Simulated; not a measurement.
`[NH2][AlH][CH]1CC1` + CH₄ → `[CH3][AlH][CH]1CC1` + NH₃  (formal exchange of groups at the Al–N bond)

Calculated with an electronic-structure code (gas phase, PBE0-D4/def2-TZVP geometries, no zero-point term in ΔE). CCSD(T)/CBS adds triple-zeta CCSD(T) − MP2 to the extrapolated MP2 energy (def2 sets, frozen cores). This one scheme is used for every species. Functionals use def2-TZVPP. Each species was taken in one conformer, which may not be the lowest.

Q: Is it downhill or uphill in electronic energy at CCSD(T)/CBS, and by how much? (An estimate is asked.)

A: The calculation gave: Uphill: ΔE = +24.2 kcal/mol.

Q: What do these levels give: PBE, PBE0, CCSD(T)/def2-TZVPP, HF/def2-QZVPP, MP2/def2-QZVPP, CCSD/CBS(def2)? (An estimate is asked.)

A: the program gave: PBE 23.1, PBE0 23.3, CCSD(T)/def2-TZVPP 24.4, HF/def2-QZVPP 26.3, MP2/def2-QZVPP 24.8, CCSD/CBS(def2) 24.4 kcal/mol.

Largest T1 diagnostic among the species: 0.010.

In def2-TZVPP, CCSD(T) changes the Hartree–Fock value by −1.8 kcal/mol (the triples alone add −0.2 kcal/mol) and MP2 changes it by −1.4 kcal/mol.

Wall-clock times of runs on species here (4 to 14 atoms): PBE0-D4/def2-TZVPP single point (4 runs), 0.25 to 3.8 s each; CCSD(T)/def2-TZVPP single point (4 runs), 0.55 s to 4.1 min each. They ran on 2 to 4 threads of various AMD EPYC and Arm Neoverse processors (where recorded). Some hosts were shared, and the program was a development build.
